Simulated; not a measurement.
CH4BNSSi, SMILES `B[SiH2]SC#N`. The species carries charge 0 and has multiplicity 1.

Cartesian coordinates in Å:
```
B -1.156 -0.656 0.083
Si -0.310 0.662 -1.083
S 0.110 0.592 1.171
C 1.583 -0.227 1.118
N 2.599 -0.775 1.124
H -2.238 -0.358 0.497
H -0.742 -1.772 0.135
H -0.862 2.019 -1.319
H 1.015 0.514 -1.727
```

Question: What are the harmonic wavenumbers in cm⁻¹ at PBE0-D4/def2-TZVP (finite differences of forces, unscaled)? (Best estimate.)

Answer: Computed: 117, 134, 271, 352, 369, 411, 446, 550, 635, 687, 697, 721, 789, 885, 956, 1096, 2240, 2267, 2307, 2579, 2692.

Question: Is this a minimum?

Answer: Yes, all 21 modes are real.

Question: Give the ideal-gas thermochemistry at 298.15 K and 1 bar (rigid rotor, harmonic oscillator; point group C1, symmetry number 1).

Answer: Zero-point energy 126.8 kJ/mol; H(298) − E = 147.2 kJ/mol; entropy 337.6 J/(mol·K), of which translation 166.4, rotation 112.6, vibration 58.5; G(298) − E = 46.5 kJ/mol.

Question: Rotational constants (cm⁻¹)?

Answer: 0.1917, 0.0748, 0.06711.

Wall times of runs on this molecule (9 atoms): PBE0-D4/def2-TZVP relaxation, 55 s; PBE0-D4/def2-TZVP vibrational analysis, 3.3 min. They ran on 2 threads of Arm Neoverse V1. The hosts were shared, and the program was a development build.
